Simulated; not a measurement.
Reaction (cleavage of the Sn–Si bond): `[CH3][SnH]([F])[SiH2]F` + `CC(C)(C)N` → `[CH3][SnH]([F])[NH]C(C)(C)C` + `F[SiH3]`

Gas-phase electronic energies from the program, PBE0-D4/def2-TZVP geometries. CBS: MP2 limit from def2 TZ/QZ plus the TZ coupled-cluster correction, frozen cores. This one scheme is used for every species. Functionals use def2-TZVPP. B3LYP here is the variant with VWN-RPA as its local correlation; programs differ in this. Elements past krypton have def2 core potentials. For Sn outer-core shells are correlated without core-valence functions, which leaves a few kJ/mol of doubt a bond. Each species was taken in one conformer, which may not be the lowest.

Question: Is it downhill or uphill in electronic energy at CCSD(T)/CBS, and by how much? (An estimate is asked.)

Answer: Computed: Nearly level: ΔE = +0.03 eV.

Question: What do these levels give: PBE-D4, r2SCAN-D4, PBE0-D4, B3LYP-D4, ωB97X-V, B2PLYP, PBE, HF/def2-TZVPP, CCSD/def2-TZVPP, HF/def2-QZVPP, HF/CBS(def2), CCSD/CBS(def2)? (An estimate is asked.)

Answer: Computed: PBE-D4 0.26, r2SCAN-D4 0.17, PBE0-D4 0.24, B3LYP-D4 0.15, ωB97X-V 0.12, B2PLYP 0.14, PBE 0.34, HF/def2-TZVPP 0.16, CCSD/def2-TZVPP 0.05, HF/def2-QZVPP 0.15, HF/CBS(def2) 0.15, CCSD/CBS(def2) 0.06 eV.

Largest T1 diagnostic among the species: 0.013.

The D4 term adds −0.12 eV with B3LYP and −0.07 eV with PBE0; it sums over pairs of atoms, weighted by their polarisabilities, and B3LYP, whose exchange is more repulsive, gets the larger term. From PBE to PBE0 (25 % exact exchange), in def2-TZVPP and without D4, ΔE moves by −0.03 eV. In def2-TZVPP, CCSD(T) changes the Hartree–Fock value by −0.14 eV (the triples alone add −0.03 eV) and MP2 changes it by −0.21 eV.

Wall times of runs on species here (5 to 22 atoms): PBE-D4/def2-TZVPP single point (4 runs), 0.65 to 6.5 s each on 2 to 6 threads, plus one NVIDIA H100 GPU for one of the runs; PBE0-D4/def2-TZVP vibrational analysis (2 runs), 7.5 s to 5.1 min each on 2 to 4 threads. The processor was AMD EPYC 7R13 (where recorded). Some hosts and some GPUs were shared with other jobs. The program was a development build.
